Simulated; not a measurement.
**From GeH4 to Ge(CH3)4: predicting a member**

On one Ge centre, n of the H ligands are replaced by CH3. The atomisation energy (no zero-point term) y in kJ/mol at CCSD(T)/def2-TZVPP. Shapes: PBE0-D4/def2-TZVP. Programs: an electronic-structure code.

| molecule | n | y (kJ/mol) |
| --- | --- | --- |
| GeH4 | 0 | 1237 |
| GeH3(CH3) | 1 | 2473 |
| GeH2(CH3)2 | 2 | ? |
| GeH(CH3)3 | 3 | 4951 |
| Ge(CH3)4 | 4 | 6193 |

Fit y = c + s·n to the known rows and predict GeH2(CH3)2.


1. Means of the 4 rows: n = 2.00000, y = 3713.5.
2. Σ(Δn)² = 10, Σ(Δn·Δy) = 12390, so the slope is 12390/10 = 1239.
3. Intercept: 3713.5 − (1239) × 2.00000 = 1235.5. The largest residual of the fit is 1.5.
4. GeH2(CH3)2: 1235.5 + (1239) × 2 = 3714 kJ/mol.

The run gave 3711 kJ/mol, so the prediction is off by +3 kJ/mol, more than the largest residual. The steps are nearly additive. The slope is the difference between a Ge–CH3 and a Ge–H bond with the ligands’ own bonds. Other levels give for GeH2(CH3)2: HF/def2-SVP 2889; BHLYP-D4/def2-TZVPP 3703; wB97M-V/def2-TZVPP 3760 kJ/mol. Relativity is left out for Ge. Outer-core shells of Ge are correlated, in sets that cover them unevenly.

Cost: 20 timed runs behind this (inputs of 5 to 17 atoms) took 0.55 s to 2.8 min of wall time each (median 5.8 s), on 2 to 4 threads of AMD EPYC 7R13 or Intel Xeon Platinum 8488C (where recorded), plus one NVIDIA H100 GPU for 5 of the runs. Some hosts and some GPUs were shared with other jobs. The program was a development build.
